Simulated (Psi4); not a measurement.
Input for Psi4:
```
memory 2 GB

molecule {
-1 1
C     0.00053708   -0.29763305    0.73739135
N     0.02207973    0.89812000   -0.00210434
C    -0.01524667   -0.30069722   -0.73598944
H    -0.91663414   -0.64909318    1.27941084
H    -0.94380325   -0.65436763   -1.25676992
H     0.91065294   -0.69406156    1.25992935
H     0.88348383   -0.69933602   -1.27625141
}

set {
  basis def2-svp
  freeze_core true
}

energy('fno-ccsd(t)')
print_variables()
```

Problem. Predict the total energy from FNO-CCSD(T)/def2-SVP run with Psi4.

Solution. -132.7740 Eh

Problem. What is the computed nuclear repulsion energy (FNO-CCSD(T)/def2-SVP)?

Solution. 69.5613 Eh

Problem. Estimate the MP2 correlation energy that FNO-CCSD(T)/def2-SVP returns for this input.

Solution. -0.4547 Eh

Problem. Give the coupled-cluster correlation energy (without the perturbative part) at the level FNO-CCSD(T)/def2-SVP.

Solution. -0.4819 Eh

Problem. Estimate the number of basis functions that FNO-CCSD(T)/def2-SVP returns for this input.

Solution. 62

A gas-phase anion may not be bound at this level; its values then depend on the basis.
